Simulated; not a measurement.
C₄₄H₂₈ClN₄Rh⁺, that is RhCl tetraphenylporphyrin with one electron fewer. Total charge 1; doublet. Geometry PBE-D4/def2-SVP, that of the neutral singlet; atoms count from 1.

Cartesian coordinates in Å:
```
C -4.027 4.104 -5.236
C -3.715 2.760 -5.494
C -2.989 2.013 -4.555
C -2.567 2.602 -3.346
C -2.884 3.952 -3.093
C -3.611 4.698 -4.034
C -1.793 1.803 -2.347
C -2.515 1.098 -1.371
C -3.959 1.101 -1.270
C -4.285 0.315 -0.197
C -3.042 -0.171 0.362
N -1.975 0.302 -0.379
C -2.958 -1.006 1.487
C -4.236 -1.420 2.146
C -4.900 -2.592 1.734
C -6.100 -2.981 2.348
C -6.648 -2.204 3.380
C -5.991 -1.035 3.796
C -4.791 -0.644 3.183
C -1.756 -1.486 2.031
C -1.677 -2.351 3.187
C -0.348 -2.590 3.416
C 0.390 -1.871 2.400
N -0.487 -1.220 1.553
C 1.790 -1.859 2.304
C 2.565 -2.645 3.314
C 2.983 -2.047 4.520
C 3.710 -2.787 5.464
C 4.027 -4.132 5.214
C 3.614 -4.734 4.015
C 2.887 -3.995 3.070
C 2.511 -1.169 1.318
C 3.955 -1.167 1.221
C 4.281 -0.381 0.147
C 3.038 0.099 -0.415
N 1.969 -0.407 0.300
C 2.955 0.948 -1.530
C 4.234 1.377 -2.177
C 4.887 2.554 -1.761
C 6.087 2.952 -2.370
C 6.646 2.179 -3.400
C 6.001 1.005 -3.819
C 4.801 0.606 -3.211
C 1.752 1.414 -2.084
C 1.674 2.284 -3.237
C 0.344 2.523 -3.466
C -0.394 1.800 -2.453
N 0.481 1.114 -1.632
H -4.597 4.690 -5.974
H -4.040 2.289 -6.435
H -2.742 0.959 -4.753
H -2.555 4.412 -2.150
H -3.853 5.751 -3.826
H -4.628 1.642 -1.947
H -5.278 0.073 0.194
H -4.467 -3.199 0.924
H -6.611 -3.899 2.017
H -7.589 -2.510 3.862
H -6.417 -0.421 4.605
H -4.272 0.272 3.504
H -2.543 -2.725 3.744
H 0.110 -3.201 4.201
H 2.731 -0.993 4.710
H 4.032 -2.310 6.402
H 4.598 -4.712 5.955
H 3.860 -5.788 3.813
H 2.561 -4.463 2.129
H 4.624 -1.707 1.899
H 5.275 -0.140 -0.244
H 4.444 3.155 -0.952
H 6.589 3.874 -2.037
H 7.587 2.492 -3.877
H 6.434 0.395 -4.626
H 4.292 -0.314 -3.536
H 2.539 2.656 -3.795
H -0.113 3.133 -4.252
Rh 0.001 0.030 0.022
Cl 0.094 1.854 1.388
```

In the def2 sets Rh takes a core potential; there is no spin–orbit coupling. Single mean-field runs in def2-SVP are fitted with def2-universal-jkfit.

Problem. Estimate the Mulliken populations of the heavy atoms from the PBE0/def2-SVP orbitals of the program.

Solution. 
```csv
atom,charge (e),spin (α − β),d electrons
C1,-0.01,0.00,–
C2,-0.02,0.01,–
C3,0.03,-0.01,–
C4,-0.22,0.01,–
C5,0.03,-0.01,–
C6,-0.02,0.01,–
C7,-0.02,-0.15,–
C8,0.18,0.21,–
C9,0.02,0.02,–
C10,0.02,0.02,–
C11,0.18,0.21,–
N12,-0.37,-0.07,–
C13,-0.02,-0.15,–
C14,-0.22,0.01,–
C15,0.03,-0.01,–
C16,-0.02,0.01,–
C17,-0.01,0.00,–
C18,-0.02,0.01,–
C19,0.03,-0.01,–
C20,0.18,0.21,–
C21,0.02,0.02,–
C22,0.02,0.02,–
C23,0.18,0.21,–
N24,-0.37,-0.07,–
C25,-0.02,-0.15,–
C26,-0.22,0.01,–
C27,0.03,-0.01,–
C28,-0.02,0.01,–
C29,-0.01,0.00,–
C30,-0.02,0.01,–
C31,0.03,-0.01,–
C32,0.18,0.21,–
C33,0.02,0.02,–
C34,0.02,0.02,–
C35,0.18,0.21,–
N36,-0.37,-0.07,–
C37,-0.02,-0.15,–
C38,-0.22,0.01,–
C39,0.03,-0.01,–
C40,-0.02,0.01,–
C41,-0.01,0.00,–
C42,-0.02,0.01,–
C43,0.03,-0.01,–
C44,0.18,0.21,–
C45,0.02,0.02,–
C46,0.02,0.02,–
C47,0.18,0.21,–
N48,-0.37,-0.07,–
Rh77,0.52,0.01,7.56
Cl78,-0.12,0.00,–
```
Mulliken values depend strongly on the basis.

Problem. Where does the spin sit?

Solution. Summed by element: C 1.30, N -0.30, H -0.02, Rh 0.01, Cl 0.00, of 1 unpaired in all. Largest on single atoms: C11 0.21, C23 0.21, C35 0.21.

Problem. And the Mayer bond orders between heavy atoms (over 0.3, the first 40 of 61)?

Solution. N12–Rh77 0.61 (2.04 Å); N24–Rh77 0.61 (2.04 Å); N36–Rh77 0.61 (2.03 Å); N48–Rh77 0.61 (2.04 Å); Rh77–Cl78 1.18 (2.28 Å); C1–C2 1.39 (1.40 Å); C1–C6 1.39 (1.40 Å); C2–C3 1.38 (1.40 Å); C3–C4 1.38 (1.41 Å); C4–C5 1.39 (1.41 Å); C4–C7 1.01 (1.50 Å); C5–C6 1.38 (1.40 Å); C7–C8 1.34 (1.40 Å); C7–C47 1.34 (1.40 Å); C8–C9 1.13 (1.45 Å); C8–N12 1.21 (1.38 Å); C9–C10 1.59 (1.37 Å); C10–C11 1.13 (1.45 Å); C11–N12 1.21 (1.38 Å); C11–C13 1.34 (1.40 Å); C13–C14 1.01 (1.50 Å); C13–C20 1.34 (1.40 Å); C14–C15 1.38 (1.41 Å); C14–C19 1.39 (1.41 Å); C15–C16 1.38 (1.40 Å); C16–C17 1.39 (1.40 Å); C17–C18 1.39 (1.40 Å); C18–C19 1.38 (1.40 Å); C20–C21 1.13 (1.45 Å); C20–N24 1.21 (1.38 Å); C21–C22 1.59 (1.37 Å); C22–C23 1.13 (1.45 Å); C23–N24 1.21 (1.38 Å); C23–C25 1.34 (1.40 Å); C25–C26 1.01 (1.50 Å); C25–C32 1.34 (1.40 Å); C26–C27 1.39 (1.41 Å); C26–C31 1.38 (1.41 Å); C27–C28 1.38 (1.40 Å); C28–C29 1.39 (1.40 Å).
